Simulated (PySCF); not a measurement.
trans-1,3,3,3-tetrafluoropropene (C3H2F4), SMILES FC(F)(/C=C/F)F.

Geometry: B3LYP-D3(BJ)/def2-SVP.

Vertical ionisation energy (IE) and electron affinity (EA) in eV. Rows of orbital energies are one-electron estimates. Where ΔSCF, EOM or ADC give a negative EA the extra electron is unbound and the value depends on the basis.

```tsv
level	IE	EA
−ε(HOMO), −ε(LUMO), HF/def2-TZVP (PySCF)	11.46	-3.26
−ε(HOMO), −ε(LUMO), PBE/def2-TZVP (PySCF)	?	?
```

Question: Some entries are withheld; supply them. (An estimate is asked for; the answer gives what the named calculation found.)

Answer: 
- −ε(HOMO), −ε(LUMO), PBE/def2-TZVP (PySCF), IE: 7.21
- −ε(HOMO), −ε(LUMO), PBE/def2-TZVP (PySCF), EA: 1.75
